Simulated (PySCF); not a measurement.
B(Cl)(vinyl)(NH2) (C2H5BClN), SMILES C=CB(N)Cl.

Coordinates come from a PBE0-D3(BJ)/def2-SVP optimisation. This is a generated structure with no PubChem entry under its InChIKey; it may be hypothetical. Other conformers were not sampled.

Two levels are set side by side: PBE/def2-TZVP (PySCF) and M06-2X/def2-TZVP (PySCF). Same geometry, gas phase. Differences are taken from unrounded values.

```csv
quantity,M06-2X,PBE,PBE minus M06-2X
orbital gap (eV),9.01,4.71,-4.30
highest occupied level (eV),-9.11,-6.64,2.47
lowest empty level (eV),-0.10,-1.93,-1.83
dipole moment (D),2.63,2.55,-0.08
mean polarisability (bohr³),57.3,60.1,2.7
```

PBE's occupied levels lie high since its potential decays too fast outside the molecule; exact exchange lowers them and widens the gap. Loosely held outer electrons make PBE densities more polarisable. Differences between two approximate levels are no errors against the true value.

Rough cost on one machine, each run with all the roots and properties that it gave: M06-2X against PBE about 4 times.
